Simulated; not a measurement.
`C=C[CH2][GaH][Cl]` + SiH₄ → `[SiH3][CH2][GaH][Cl]` + `C=C` at 500 K and 1 bar (formal exchange of groups at a C–C bond).

Isolated molecules relaxed with PBE0-D4/def2-TZVP; ΔE leaves out vibrations. CBS: MP2 limit from def2 TZ/QZ plus the TZ coupled-cluster correction, frozen cores. This one scheme is used for every species. For Ga outer-core shells are correlated without core-valence functions, which leaves a few kJ/mol of doubt a bond. Scalar relativity is left out up to krypton. One conformer a species, not always the lowest.

| species | CCSD(T)/CBS energy (Eh) | H − E (kJ/mol) | S (J/(mol·K)) |
| --- | --- | --- | --- |
| `C=C[CH2][GaH][Cl]` | -2501.51881 | 253.0 | 439.8 |
| SiH₄ | -291.46306 | 102.4 | 230.9 |
| `[SiH3][CH2][GaH][Cl]` | -2714.51621 | 204.7 | 441.5 |
| `C=C` | -78.48111 | 155.1 | 245.3 |

H − E and S are ideal-gas, rigid-rotor, harmonic terms from PBE0-D4/def2-TZVP, for one conformer and one mirror image of each species. 1 Eh = 2625.50 kJ/mol, R = 8.31446 J/(mol·K).

Task: By hand: ΔE, ΔH, ΔS and ΔG.

Result: ΔE = (-2714.51621) + (-78.48111) − (-2501.51881) − (-291.46306) = -0.01545 Eh = -40.6 kJ/mol. Δ(H − E) = 204.7 + 155.1 − 253.0 − 102.4 = 4.4, so ΔH = -36.2 kJ/mol. ΔS = 441.5 + 245.3 − 439.8 − 230.9 = 16.1 J/(mol·K). ΔG = -36.2 − 500 × (16.1)/1000 = -44.2 kJ/mol.

Task: By hand: the equilibrium constant, and the temperature at which ΔG would vanish if ΔH and ΔS stayed fixed.

Result: log₁₀ K = −ΔG/(RT ln 10) = 4.6. ΔH and −TΔS have one sign here, so there is no such temperature.

ΔH outweighs TΔS. A doubt of 5 kJ/mol in ΔE shifts log₁₀ K by 0.5 here. Other conformers and mirror images would add mixing entropy, several J/(mol·K) or more a flexible species. Modes under 60 cm⁻¹, often nearly free rotors, make the harmonic entropy too high. These are equilibria of isolated gas molecules and say nothing of rates. Largest T1 diagnostic: 0.012 (customary marks: 0.02 for closed shells, 0.045 for open ones).

Wall-clock times of runs on species here (5 to 11 atoms): PBE0-D4/def2-TZVP relaxation (4 runs), 2 to 70 s each; PBE0-D4/def2-TZVP vibrational analysis (4 runs), 9 s to 3.9 min each. They ran on 2 to 4 threads of various AMD EPYC, Arm Neoverse and Intel Xeon processors (where recorded). Some hosts were shared with other jobs. The program was a development build.
